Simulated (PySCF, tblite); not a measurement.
Isomers of [C8H9NP]- (charge -1), one GFN2-xTB conformer each. Single-point energies are computed at PBE0/pcSseg-1 (PySCF, gas phase, no added dispersion term), electronic only.

Problem. Rank them by PBE0/pcSseg-1 energy, lowest first (kcal/mol).
A. `[CH2:1]=[C:2]([CH3:3])[P-:4][c:5]1[cH:6][cH:7][n:8][cH:9][cH:10]1` (charge -1) with C1–C2–P4–C5 -43°, C2–P4–C5–C6 -18°
B. `[CH2:1]=[CH:2][CH2:3][P-:4][c:5]1[cH:6][cH:7][n:8][cH:9][cH:10]1` (charge -1) with C1–C2–C3–P4 -123°, C2–C3–P4–C5 77°, C3–P4–C5–C6 1°

Solution. A (0.0), B (2.5).

Neighbours under 5.0 kcal/mol apart (C=C(C)[P-]c1ccncc1 and C=CC[P-]c1ccncc1) can change places with a better method, another conformer or zero-point energy. GFN2-xTB itself gives, in the same order: 0.0, 2.8. Both levels put the same isomer lowest.

Problem. What happens when harmonic zero-point energies from GFN2-xTB frequencies are added?

Solution. 
```
            SMILES  ZPE (kcal/mol)  electronic (kcal/mol)  with ZPE (kcal/mol)
C=C(C)[P-]c1ccncc1            90.5                    0.0                  0.0
  C=CC[P-]c1ccncc1            90.6                    2.5                  2.7
```

The zero-point energies span 0.1 kcal/mol. The order is unchanged.

Problem. As an exercise, what shares would exp(−E/RT) give at 1000 K from these electronic energies alone (no entropy, no degeneracies)?

Solution. RT = 1.987 kcal/mol: C=C(C)[P-]c1ccncc1 78.2 %, C=CC[P-]c1ccncc1 21.8 %.

Wall time of the runs with 19 atoms in the input: PBE0/pcSseg-1 NMR shielding in PySCF (2 runs), 55 to 62 s each. They ran on one thread of Arm Neoverse V1 or Intel Xeon Platinum 8581C. Each time covers all that its run computed. The hosts were shared, so the times are rough.
